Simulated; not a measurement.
C₂H₄AlFO, SMILES `C=C[O][AlH][F]`. The species carries charge 0 and has multiplicity 1.

```tsv
atom	x (Å)	y (Å)	z (Å)
C1	-0.1437	-0.0727	1.9477
C2	0.2177	-0.3298	0.6992
O3	-0.2656	0.3433	-0.3619
Al4	-0.0794	0.3354	-2.0355
F5	-0.9608	1.4374	-2.8714
H6	-0.8588	0.7071	2.1785
H7	0.2813	-0.6494	2.7574
H8	0.9385	-1.1157	0.4727
H9	0.8707	-0.6555	-2.7866
```

Task: What are the harmonic wavenumbers in cm⁻¹ at PBE0-D4/def2-TZVP (finite differences of forces, unscaled)? (Best estimate.)

Result: Computed: 60, 77, 99, 247, 435, 487, 655, 708, 739, 878, 881, 986, 1054, 1259, 1356, 1429, 1718, 2005, 3127, 3181, 3278.

Task: Is this a minimum?

Result: Yes, all 21 modes are real.

Task: Give the ideal-gas thermochemistry at 298.15 K and 1 bar (rigid rotor, harmonic oscillator; point group Cs, symmetry number 1).

Result: Zero-point energy 147.5 kJ/mol; H(298) − E = 167.6 kJ/mol; entropy 344.4 J/(mol·K), of which translation 165.0, rotation 109.7, vibration 69.7; G(298) − E = 64.9 kJ/mol. Modes under 100 cm⁻¹ are hindered rotations or soft bends, so the harmonic entropy is rough.

Task: And at 400, 500, 600, 800 and 1000 K?

Result: 
```csv
T (K),H − E (kJ/mol),S (J/mol/K),G − E (kJ/mol)
400,178.3,375.1,28.3
500,190.4,402.0,-10.6
600,203.7,426.3,-52.0
800,233.3,468.7,-141.7
1000,265.6,504.7,-239.1
```

Task: Rotational constants (cm⁻¹)?

Result: 0.6478, 0.0572, 0.05256.

Wall times of runs on this molecule (9 atoms): PBE0-D4/def2-TZVP relaxation, 47 s; PBE0-D4/def2-TZVP vibrational analysis, 2.2 min. They ran on 2 threads of Arm Neoverse V2. The hosts were shared with other jobs. The program was a development build.
